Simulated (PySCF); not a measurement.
Identify the unknown among the candidates.

All candidates are C6H7FO2.

* 13C NMR: chemical shifts (computed TMS as zero) by class: 176.5 (1 C), 164.8 (1 C), 142.6 (1 C), 133.1 (1 C), 95.0 (1 C), 63.2 (1 C) ppm [GIAO PBE0/pcSseg-1]
* Polarisability: 89.4 au [B3LYP/def2-SVPD]
* Triplet: lowest triplet excitation (Tamm–Dancoff): 2.92 eV [TDA B3LYP/def2-SVPD]
* Rotational structure: rotational constants A, B, C: 2.938, 1.025, 0.788 GHz [GFN2-xTB]
* Dipole: 4.00 D [B3LYP/def2-SVPD]
* UV, first state: lowest singlet excitation: 4.61 eV (269 nm, f = 0.242) [TDDFT B3LYP/def2-SVPD]
* UV, strongest line: among the 8 lowest singlet transitions: S2 at 4.92 eV (252 nm, f = 0.262) [TDDFT B3LYP/def2-SVPD]
* NMR, other nuclei: isotropic shieldings of nuclei other than C and H, by class: -109 (1 O), 182 (1 O), 124 (1 F) ppm [GIAO PBE0/pcSseg-1]

Gas-phase values; electronic properties from PySCF, density fitting. Levels stand in brackets. Geometry: GFN2-xTB, one conformer, isolated molecule. Each NMR value is the plain mean over a class of atoms that symmetry, rotation or inversion makes alike.

Question: Which candidate is it?
A. `C[C@@H]1C(=O)CC(=O)[C@H]1F`
B. `C=C/C(=C/C(=O)F)OC`
C. `O=C1CC=CO[C@@H]1CF`
D. `CC(=O)O[C@@H]1[C@H]2[C@@H](F)[C@@H]12`
E. `FCOC1=CCC=CO1`

Answer: B. It is `C=C/C(=C/C(=O)F)OC`. Numbering: `[CH2:1]=[CH:2]/[C:3](=[CH:4]/[C:5](=[O:6])[F:7])[O:8][CH3:9]`. Its formula, C6H7FO2, gives 3 degrees of unsaturation: 0 rings and 3 π bonds in the structure found. 6 carbons fall into 6 classes; from least to most shielded: vinylic carbon bearing oxygen [C3] (176.5 ppm), acyl halide carbon [C5] (164.8 ppm), alkene CH carbon [C2] (142.6 ppm), terminal =CH2 carbon [C1] (133.1 ppm), alkene CH carbon [C4] (95.0 ppm), methoxy carbon [C9] (63.2 ppm). The other shieldings belong to: -109 ppm, carbonyl oxygen [O6]; 182 ppm, ether oxygen [O8]; 124 ppm, acyl fluorine [F7]. The optimised geometry has point group C1 and is an asymmetric top.

The others, at the same levels:
- `O=C1CC=CO[C@@H]1CF` fails: its computed 13C shifts are 207.2 (1 C), 151.1 (1 C), 101.8 (1 C), 87.1 (1 C), 86.6 (1 C), 39.0 (1 C) ppm, rotational constant A is 2.645 GHz (against 2.938 GHz) and smallest rotational constant is 0.953 GHz (against 0.788 GHz).
- `FCOC1=CCC=CO1` fails: its computed 13C shifts are 160.8 (1 C), 146.6 (1 C), 109.8 (1 C), 103.6 (1 C), 77.2 (1 C), 25.7 (1 C) ppm and rotational constant A is 4.816 GHz (against 2.938 GHz).
- `C[C@@H]1C(=O)CC(=O)[C@H]1F` fails: its computed 13C shifts are 215.4 (1 C), 211.3 (1 C), 100.8 (1 C), 55.9 (1 C), 50.0 (1 C), 15.9 (1 C) ppm, rotational constant A is 2.178 GHz (against 2.938 GHz) and smallest rotational constant is 1.250 GHz (against 0.788 GHz).
- `CC(=O)O[C@@H]1[C@H]2[C@@H](F)[C@@H]12` fails: it has 5 carbon classes against 6; its computed 13C shifts are 173.8 (1 C), 79.9 (1 C), 60.6 (1 C), 23.1 (1 C), 17.8 (2 C) ppm, rotational constant A is 4.582 GHz (against 2.938 GHz) and smallest rotational constant is 0.755 GHz (against 0.788 GHz).

Each candidate is one conformer, not necessarily the lowest. The conformers computed, where there is a choice (atom-mapped SMILES and torsion angles):
- `[CH2:1]=[CH:2]/[C:3](=[CH:4]/[C:5](=[O:6])[F:7])[O:8][CH3:9]`: C1–C2–C3–C4 176°, C3–C4–C5–O6 -19°, C2–C3–O8–C9 166°
- `[O:1]=[C:2]1[CH2:3][CH:4]=[CH:5][O:6][C@@H:7]1[CH2:8][F:9]`: O6–C7–C8–F9 93°
- `[F:1][CH2:2][O:3][C:4]1=[CH:5][CH2:6][CH:7]=[CH:8][O:9]1`: F1–C2–O3–C4 180°, C2–O3–C4–C5 180°
- `[CH3:1][C:2](=[O:3])[O:4][C@@H:5]1[C@H:6]2[C@@H:7]([F:8])[C@@H:9]12`: C1–C2–O4–C5 -179°, C2–O4–C5–C6 -143°

The conformers of `C[C@@H]1C(=O)CC(=O)[C@H]1F` aren't listed.

Wall time of the runs with 16 atoms in the input: PBE0/pcSseg-1 NMR shielding (5 runs), 21 to 54 s each; TDDFT PBE0/def2-SVPD (3 runs), 36 s to 1.7 min each; TDDFT B3LYP/def2-SVPD, 52 s. They ran on one thread of various Arm Neoverse processors (where recorded). The times give a sense of scale, and aren't a controlled comparison. Some hosts were shared with other jobs, which can slow a run.
